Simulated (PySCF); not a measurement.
# Nuclear repulsion and electron count by hand

System: H3Si2, charge +1, singlet, at a GFN2-xTB geometry (a state made from the parent by changing its charge). Level: MP2/6-311G** run with PySCF. Sums are taken with unrounded values, so a last digit can differ.

Coordinates (Å):

```
atom         x         y         z
----  --------  --------  --------
Si1    1.07051  -0.62453   0.04134
Si2   -0.94568   0.49752  -0.02881
H3     2.02585   0.51746  -0.11525
H4    -1.73769   1.74724  -0.12454
H5    -2.03568  -0.48657   0.06440
```

Task: Work out the nuclear repulsion energy and the numbers of alpha and beta electrons.

Result: In atomic units each pair adds Z_i Z_j / r_ij, with r in bohr (1 bohr = 0.529177 Å).
| pair | r (Å) | r (bohr) | Z_i Z_j | term (Eh) |
|---|---|---|---|---|
| Si1-Si2 | 2.3084 | 4.3623 | 196 | 44.9301 |
| Si1-H3 | 1.4971 | 2.8291 | 14 | 4.9485 |
| Si1-H4 | 3.6795 | 6.9533 | 14 | 2.0134 |
| Si1-H5 | 3.1093 | 5.8758 | 14 | 2.3827 |
| Si2-H3 | 2.9729 | 5.6179 | 14 | 2.4920 |
| Si2-H4 | 1.4826 | 2.8018 | 14 | 4.9968 |
| Si2-H5 | 1.4715 | 2.7807 | 14 | 5.0348 |
| H3-H4 | 3.9594 | 7.4821 | 1 | 0.1337 |
| H3-H5 | 4.1876 | 7.9135 | 1 | 0.1264 |
| H4-H5 | 2.2615 | 4.2736 | 1 | 0.2340 |
The sum is 67.2923 Eh; PySCF gives 67.2923 Eh. The atomic numbers add up to 31, so at charge +1 there are 30 electrons; multiplicity 1 means 0 unpaired, so 15 alpha and 15 beta.
